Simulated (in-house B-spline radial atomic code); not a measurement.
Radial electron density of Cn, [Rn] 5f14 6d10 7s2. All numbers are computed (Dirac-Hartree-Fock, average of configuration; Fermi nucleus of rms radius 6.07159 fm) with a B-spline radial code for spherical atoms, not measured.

Columns: r (bohr), 4πr²n(r) (electrons per bohr), bar.

```
0.000179    9.465 ##
0.000225    13.04 ##
0.000283    17.67 ###
0.000356    23.57 ####
0.000448    31.06 ######
0.000563    40.35 ########
0.000709    51.93 ##########
0.000892    65.91 #############
 0.00112    82.37 ################
 0.00141    101.6 ###################
 0.00178    123.2 #######################
 0.00224    145.6 ############################
 0.00281    167.3 ################################
 0.00354    186.3 ###################################
 0.00445    199.4 ######################################
 0.00561      204 #######################################
 0.00705    199.1 ######################################
 0.00888    186.8 ####################################
  0.0112    173.8 #################################
  0.0141    169.7 ################################
  0.0177    181.3 ###################################
  0.0223    205.3 #######################################
   0.028    224.9 ###########################################
  0.0352    222.3 ##########################################
  0.0443    199.9 ######################################
  0.0558    188.4 ####################################
  0.0702    209.5 ########################################
  0.0883    231.2 ############################################
   0.111    206.8 #######################################
    0.14    164.5 ###############################
   0.176    167.8 ################################
   0.221    179.9 ##################################
   0.279      135 ##########################
   0.351     82.3 ################
   0.441    73.94 ##############
   0.555    71.85 ##############
   0.698    52.01 ##########
   0.879    32.79 ######
    1.11    21.65 ####
    1.39    14.49 ###
    1.75    8.851 ##
     2.2    4.798 #
    2.77    2.177 
    3.49   0.7746 
    4.39   0.2021 
    5.52  0.03504 
    6.95 0.003528 
    8.75 0.0001793
```

On this grid the curve has 4 maxima, near 0.00561, 0.028, 0.0883, 0.221 bohr.

The 7s1/2 radial function P(r) = rR(r), positive near the nucleus, with its small component Q(r) (sign convention: Q ≈ (P' + κP/r)/2c):

```json
{"r (bohr)": "0.000179", "P": "0.02035", "Q": "-0.007934"}
{"r (bohr)": "0.000283", "P": "0.02715", "Q": "-0.01218"}
{"r (bohr)": "0.000448", "P": "0.03532", "Q": "-0.01713"}
{"r (bohr)": "0.000709", "P": "0.04478", "Q": "-0.02289"}
{"r (bohr)": "0.00112", "P": "0.05492", "Q": "-0.02943"}
{"r (bohr)": "0.00178", "P": "0.06429", "Q": "-0.03652"}
{"r (bohr)": "0.00281", "P": "0.06913", "Q": "-0.04295"}
{"r (bohr)": "0.00445", "P": "0.06329", "Q": "-0.04676"}
{"r (bohr)": "0.00705", "P": "0.03801", "Q": "-0.04439"}
{"r (bohr)": "0.0112", "P": "-0.01275", "Q": "-0.03159"}
{"r (bohr)": "0.0177", "P": "-0.07442", "Q": "-0.007553"}
{"r (bohr)": "0.028", "P": "-0.09399", "Q": "0.01868"}
{"r (bohr)": "0.0443", "P": "-0.003091", "Q": "0.02507"}
{"r (bohr)": "0.0702", "P": "0.1291", "Q": "0.0001787"}
{"r (bohr)": "0.111", "P": "0.02896", "Q": "-0.01886"}
{"r (bohr)": "0.176", "P": "-0.1843", "Q": "0.003017"}
{"r (bohr)": "0.279", "P": "0.09611", "Q": "0.01094"}
{"r (bohr)": "0.441", "P": "0.1746", "Q": "-0.00877"}
{"r (bohr)": "0.698", "P": "-0.3493", "Q": "-0.001203"}
{"r (bohr)": "1.11", "P": "-0.00455", "Q": "0.005706"}
{"r (bohr)": "1.75", "P": "0.6634", "Q": "0.0001678"}
{"r (bohr)": "2.77", "P": "0.6142", "Q": "-0.001773"}
{"r (bohr)": "4.39", "P": "0.2354", "Q": "-0.0007865"}
{"r (bohr)": "6.95", "P": "0.03445", "Q": "-0.0001179"}
```

Time and hardware: a run of the calculation behind this needed 2.6 s on one thread (processor not recorded).
